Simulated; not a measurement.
A set of 12 reactions (isomerisation), with CCSD(T)/CBS values in kJ/mol:

| reaction | ΔE |
| --- | --- |
| `BNC(C)O` → `CB(O)CN` | -76.5 |
| `C=CBC=C` → `BC(C)=C=C` | 74.7 |
| `C/C(O)=[N]\[AlH2]` → `[CH3][AlH][C](=N)O` | 72.1 |
| `NC=C(F)F` → `N=CC(F)F` | -31.7 |
| `N=CN=CF` → `FC1=NCN1` | 46.4 |
| `C=C(C)O` → `C1COC1` | 85.5 |
| `C=C(C)O` → `C=CCO` | 39.9 |
| `CCCCCCCC` → `CCCCC(C)CC` | -3.7 |
| `C1C[SiH2][SiH2]O1` → `COC1[SiH2][SiH2]1` | 283.9 |
| `NC1=CS1` → `SC1C=N1` | -20.6 |
| `[BH2][Al]([NH2])[NH2]` → `N[B](N)[AlH2]` | -42.3 |
| `C/C(F)=[CH]\[ZnH]` → `C/C=[C](/F)[ZnH]` | 26.6 |

Calculated with an electronic-structure code (gas phase, PBE0-D4/def2-TZVP geometries, no zero-point term in ΔE). CBS: MP2 limit from def2 TZ/QZ plus the TZ coupled-cluster correction, frozen cores. Double bonds are as drawn, so ΔE can hold a change between cis and trans. Functionals use def2-TZVPP. B3LYP here is the variant with VWN-RPA as its local correlation; programs differ in this. Scalar relativity is left out up to krypton. One conformer a species, not always the lowest.

Task: Give the mean, mean absolute and largest difference (level minus CCSD(T)/CBS, kJ/mol) for: r2SCAN-D4, B3LYP-D4, ωB97X-V, B2PLYP, PBE, PBE0, HF/def2-TZVPP, SCS-MP2/def2-TZVPP, CCSD/def2-TZVPP, HF/def2-QZVPP, MP2/def2-QZVPP, SCS-MP2/def2-QZVPP, HF/CBS(def2), MP2/CBS(def2). (Estimate.)

Result: The calculation gave: 
```json
{"level": "r2SCAN-D4", "mean": "0.4", "mean absolute": "7.3", "largest": "-14.7"}
{"level": "B3LYP-D4", "mean": "1.8", "mean absolute": "7.1", "largest": "15.1"}
{"level": "ωB97X-V", "mean": "-3.2", "mean absolute": "6.1", "largest": "-16.0"}
{"level": "B2PLYP", "mean": "1.6", "mean absolute": "4.1", "largest": "9.4"}
{"level": "PBE", "mean": "-3.4", "mean absolute": "10.3", "largest": "-29.5"}
{"level": "PBE0", "mean": "-2.7", "mean absolute": "9.4", "largest": "-21.7"}
{"level": "HF/def2-TZVPP", "mean": "4.9", "mean absolute": "9.1", "largest": "22.3"}
{"level": "SCS-MP2/def2-TZVPP", "mean": "-0.3", "mean absolute": "4.1", "largest": "-9.4"}
{"level": "CCSD/def2-TZVPP", "mean": "-0.8", "mean absolute": "2.9", "largest": "-10.2"}
{"level": "HF/def2-QZVPP", "mean": "5.2", "mean absolute": "9.1", "largest": "22.0"}
{"level": "MP2/def2-QZVPP", "mean": "0.6", "mean absolute": "3.8", "largest": "-10.4"}
{"level": "SCS-MP2/def2-QZVPP", "mean": "0.5", "mean absolute": "3.3", "largest": "7.0"}
{"level": "HF/CBS(def2)", "mean": "5.2", "mean absolute": "9.1", "largest": "21.9"}
{"level": "MP2/CBS(def2)", "mean": "1.0", "mean absolute": "4.4", "largest": "-10.9"}
```

The largest T1 diagnostic in the set is 0.014, for `C/C=[C](/F)[ZnH]` (customary mark 0.02).

CCSD(T)/CBS is a level of theory with its own doubt, and the functionals carry their triple-zeta basis error, so these figures describe this set and don't rank the functionals.

Wall-clock times of runs on species here (7 to 26 atoms): PBE0-D4/def2-TZVPP single point (23 runs), 1.4 to 7 s each on 2 to 6 threads, plus one NVIDIA H100 GPU for 2 of the runs; B3LYP-D4/def2-TZVPP single point (23 runs), 2.1 to 10 s each on 2 to 6 threads, plus one NVIDIA H100 GPU for 2 of the runs; wB97X-V/def2-TZVPP single point (23 runs), 2.6 to 16 s each on 2 to 6 threads, plus one NVIDIA H100 GPU for 2 of the runs; MP2/def2-QZVPP single point (21 runs), 5 to 42 s each on 2 to 6 threads, plus one NVIDIA H100 GPU for 2 of the runs; CCSD(T)/def2-TZVPP single point (21 runs), 26 s to 3.6 min each on 2 to 6 threads, plus one NVIDIA H100 GPU for 2 of the runs; PBE0-D4/def2-TZVP vibrational analysis (14 runs), 60 s to 4 min each on 2 to 4 threads. They ran on various Arm Neoverse and Intel Xeon processors (where recorded). Some hosts and some GPUs were shared, so the times are rough. The program was a development build.
